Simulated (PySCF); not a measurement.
An unknown gives this computed stick spectrum. Level of theory: TDDFT PBE0/def2-SVPD, vertical, gas phase, core orbitals frozen in the response in PySCF 2.14.0, density-fitted response routines. Geometries: PBE0-D3(BJ)/def2-SVP, one conformer each.

```
state  E (eV)       f
   S1    4.81   0.032
   S2    4.86  0.0004
   S3    5.31   0.012
   S4    5.85  0.0014
   S5    6.20  0.0039
   S6    6.27   0.142
   S7    6.52  0.0024
   S8    7.22   0.013
   S9    7.35  0.0055
  S10    7.53   0.117
```

Triplets computed (Tamm–Dancoff): 4.50, 4.69, 5.25, 5.51 eV.

Orbital energies (eV): HOMO-3 -10.91, HOMO-2 -8.93, HOMO-1 -7.43, HOMO -6.14, LUMO -0.25, LUMO+1 -0.17, LUMO+2 -0.06.

**Question.** Which candidate is it? All have the formula C2H7BN2.
A. `CC#[N+][BH2-]N`
B. `C[NH2+][BH2-]C#N`
C. `C[B@@H-]([NH3+])C#N`
D. `C=CB(N)N`

**Answer.** A. Its S1, at 4.81 eV, is the lowest among the candidates; the nearest of the others has S1 at 5.74 eV. S1 is HOMO→LUMO (98%). Löwdin shares by element: HOMO nitrogen 66% or more, hydrogen 13% or more, boron 10%; LUMO carbon 47%, nitrogen 34% or more, hydrogen 9% or more. At the same level the other candidates give, for their lowest levels:
- `C[NH2+][BH2-]C#N`: 6.39 eV (f 0.005); 7.20 eV (f 0.032); 7.43 eV (f 0.007); 7.73 eV (f 0.007); 7.91 eV (f 0.036); T1 5.99 eV; HOMO -8.10, LUMO -0.50 eV
- `C=CB(N)N`: 5.74 eV (f 0.035); 6.04 eV (f 0.001); 6.64 eV (f 0.146); 6.76 eV (f 0.228); 6.83 eV (f 0.008); T1 4.04 eV; HOMO -6.95, LUMO -0.18 eV
- `C[B@@H-]([NH3+])C#N`: 6.31 eV (f 0.005); 6.99 eV (f 0.033); 7.32 eV (f 0.008); 7.50 eV (f 0.005); 7.77 eV (f 0.015); T1 5.98 eV; HOMO -8.11, LUMO -0.67 eV

Conformer computed: `[CH3:1][C:2]#[N+:3][BH2-:4][NH2:5]`: H–N5–B4–N3 76°, H–N5–B4–N3 -76°.

Cost: 4 timed runs behind this (TDDFT PBE0/def2-SVPD; inputs of 12 atoms) needed 39 to 64 s of wall time each, on one thread (processor not recorded).
